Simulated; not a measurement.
Species: the thorium ion Th+. Configuration: [Rn] 6d1 7s2 (the NIST ground configuration). Calculated with a radial shooting solver on a logarithmic mesh with Libxc functionals: scalar-relativistic Kohn-Sham, BLYP, spin-polarised, spherical densities, finite nucleus; open shells are filled with parallel spins first (spin-orbit coupling, left out, can overturn this in heavy ions); Fermi nuclear charge, rms radius 5.7848 fm.

Normalised radial functions P(r) = r R(r), r in bohr:

```
   r/bohr * 6p up, o 6p down, + 7s down (the largest magnitude, 0.865, reaches the edge; | marks zero, & curves that meet)
 0.002324                             &+
 0.003176                             &+
 0.004373                             |&
 0.005974                             |&
 0.008228                             |+&
  0.01124                             |+&
  0.01548                             +  &
  0.02132                            +|   &
  0.02912                           + |    &
   0.0401                           + |   &
  0.05479                            +|&
  0.07545                          &  |+
   0.1031                      &      |  +
    0.142                        &    | +
   0.1939                           + |  &
   0.2671                         +   |         &
   0.3648                             +   &
   0.5024                   &         |     +
   0.6864               &             |   +
   0.9453                       +     |&
    1.291                   +         |                    &
    1.778                            +|                          &
     2.43                             |            +    &
    3.346                             |      &           +
    4.571                             | &            +
    6.295                             &     +
      8.6                             &+
    11.84                             &
```

6p up: eigenvalue -30.532 eV, 4 radial nodes at r = 0.0612, 0.174, 0.404, 0.925 bohr, <r> = 1.87 bohr, 90 % of the charge inside 2.68 bohr. 6p down: eigenvalue -30.184 eV, 4 radial nodes at r = 0.0612, 0.174, 0.404, 0.924 bohr, <r> = 1.86 bohr, 90 % of the charge inside 2.67 bohr. 7s down: eigenvalue -9.770 eV, 6 radial nodes at r = 0.0160, 0.0655, 0.168, 0.369, 0.790, 1.80 bohr, <r> = 3.75 bohr, 90 % of the charge inside 5.37 bohr.

Cost: the calculation behind this took 0.47 s on one thread (processor not recorded).
